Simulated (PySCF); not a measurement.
C2H6OZn, triplet, at the geometry of the source list (a higher spin typed on purpose: for a closed-shell molecule this is an excited state).

Here is a job for PySCF.
```python
from pyscf import gto, scf, dft

mol = gto.M(
    atom='''
Zn    1.018200    0.697800    0.890300
C     0.341100   -0.641100   -0.457400
C    -1.006800   -0.291500   -1.074500
H     0.248900   -1.576300    0.092500
H     1.063900   -0.805900   -1.250700
H    -0.955200    0.621200   -1.663600
H    -1.774500   -0.165800   -0.314200
H    -1.321200   -1.099200   -1.737900
O     0.921100    1.329300    2.507700
H     1.464500    1.931400    3.007900
''',
    basis='6-31g*',
    charge=0,
    spin=2,
    verbose=4,
)

mf = dft.UKS(mol)
mf.xc = 'bhandhlyp'
mf = mf.density_fit(auxbasis='def2-universal-jkfit')
mf.kernel()
```

### Question
What is the computed Mulliken (on the basis functions themselves) charges in atom order (DF-BHANDHLYP/6-31G* (PySCF))?

### Answer
Zn1 0.33, C2 -0.44, C3 -0.51, H4 0.22, H5 0.25, H6 0.21, H7 0.20, H8 0.21, O9 -0.90, H10 0.43

### Question
Give the nuclear repulsion energy at the level DF-BHANDHLYP/6-31G*.

### Answer
245.5520 Eh

### Question
Give the HOMO energy at the level DF-BHANDHLYP/6-31G*.

### Answer
-3.50 eV

### Question
What total energy does DF-BHANDHLYP/6-31G* give?

### Answer
-1933.8117 Eh

### Question
Predict the number of basis functions from DF-BHANDHLYP/6-31G*.

### Answer
88

These values belong to the state on which the SCF converged, which isn't shown to be the lowest.

### Question
Roughly what does it cost on one core?

### Answer
very roughly 16 core-seconds.
